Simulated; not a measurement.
Results of a calculation; reference values are marked as such.
Neutral cadmium, configuration [Kr] 4d10 5d2 (not the ground configuration). Code: a radial shooting solver on a logarithmic mesh with Libxc functionals. Model: scalar-relativistic Kohn-Sham, PBE, spin-unpolarised, spherical densities, finite nucleus; Fermi nuclear charge, rms radius 4.6087 fm.

Unscreened Slater integrals over Kohn-Sham orbitals (eV). Empty in this configuration: 5s.

\begin{tabular}{lr}
integral & value \\ \hline
F0(5d,5d) & 3.5934 \\
F2(5d,5d) & 1.8932 \\
F4(5d,5d) & 1.2403 \\
F0(5d,4d) & 4.7082 \\
F2(5d,4d) & 0.46518 \\
F4(5d,4d) & 0.15281 \\
G0(5d,4d) & 0.10434 \\
G2(5d,4d) & 0.11156 \\
G4(5d,4d) & 0.085332 \\
F0(5d,4p) & 4.7445 \\
F2(5d,4p) & 0.33728 \\
G1(5d,4p) & 0.15610 \\
G3(5d,4p) & 0.10531 \\
F0(5d,4s) & 4.7556 \\
G2(5d,4s) & 0.13448 \\
F0(5d,5s) & 4.5669 \\
G2(5d,5s) & 0.54736 \\
F0(4d,4d) & 19.711 \\
F2(4d,4d) & 9.7623 \\
F4(4d,4d) & 6.3668 \\
F0(4d,4p) & 22.099 \\
F2(4d,4p) & 10.868 \\
G1(4d,4p) & 13.690 \\
G3(4d,4p) & 8.3602 \\
F0(4d,4s) & 22.793 \\
G2(4d,4s) & 10.093 \\
F0(4d,5s) & 11.783 \\
G2(4d,5s) & 1.8802 \\
F0(4p,4p) & 25.508 \\
F2(4p,4p) & 13.360 \\
F0(4p,4s) & 26.575 \\
G1(4p,4s) & 18.029 \\
F0(4p,5s) & 12.176 \\
G1(4p,5s) & 0.76090 \\
F0(4s,4s) & 27.803 \\
F0(4s,5s) & 12.275 \\
G0(4s,5s) & 0.50130 \\
F0(5s,5s) & 9.6318 \\
\end{tabular}

Derived for the open shells (J is the average intra-shell exchange parameter used in DFT+U). 5d: Racah B = F2/49 - 5 F4/441 = 0.02457 eV, C = 35 F4/441 = 0.09843 eV, C/B = 4.01, F4/F2 = 0.655, J = (F2 + F4)/14 = 0.2238 eV.

Cost: the run behind this needed 0.13 s of wall time on one thread (processor not recorded).
